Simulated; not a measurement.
Species: S2+. Configuration: [Ne] 3s2 3p2. Calculated with a radial shooting solver on a logarithmic mesh with Libxc functionals: Dirac Kohn-Sham, revPBE, spin-unpolarised, spherical densities, finite nucleus; open shells fill j = l - 1/2 first; Fermi nuclear charge, rms radius 3.2611 fm.

Radial electron density D(r) = 4 pi r^2 rho(r):

```
   r/bohr * D(r) (the largest magnitude, 18.4, reaches the edge; | marks zero)
 0.003528 |*
 0.004485 | *
 0.005701 |  *
 0.007247 |   *
 0.009213 |      *
  0.01171 |         *
  0.01489 |             *
  0.01893 |                   *
  0.02406 |                          *
  0.03059 |                                   *
  0.03889 |                                            *
  0.04943 |                                                   *
  0.06284 |                                                      *
  0.07989 |                                                    *
   0.1016 |                                              *
   0.1291 |                                      *
   0.1628 |                                   *
    0.207 |                                      *
   0.2631 |                                               *
   0.3345 |                                                    *
   0.4252 |                                               *
   0.5406 |                                *
   0.6872 |                 *
   0.8736 |         *
    1.111 |       *
    1.412 |        *
    1.795 |      *
    2.282 |   *
      2.9 |*
    3.687 *
    4.687 *
    5.959 *
```

D(r) has 3 maxima, at r = 0.0654, 0.340, 1.36 bohr, and minima at 0.164, 1.04 bohr, inside which lie 2.19, 10.41 electrons.

The run behind this needed 0.06 s of wall time on one thread (processor not recorded).
